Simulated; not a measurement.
CClGeN, SMILES `N#[C][Ge][Cl]` (lower singlet) (charge 0, multiplicity 1). This singlet lies 2.06 eV below the relaxed triplet at the level frozen-core CCSD(T)/cc-pVTZ // B3LYP-D3(BJ)/def2-TZVP.

Cartesian coordinates (Å):
```xyz
4

N     -1.9360    -0.4185     0.0955
C     -0.8961     0.0330    -0.1317
Ge     0.7798     1.0673    -0.4891
Cl     2.0522    -0.6818    -0.8357
```
Charge 0, spin multiplicity 1.

Give the natural occupations of the active orbitals, the CASSCF energy and the corrected energy for the program with frozen-core fic-MRCISD+Q@CASSCF(2e,2o)/cc-pVTZ // B3LYP-D3(BJ)/def2-TZVP.


* **natural occupations**: 1.93, 0.07
* **CASSCF energy**: -2627.3294 Ha
* **corrected energy**: -2627.9991 Ha
* **weight of the reference**: 0.853
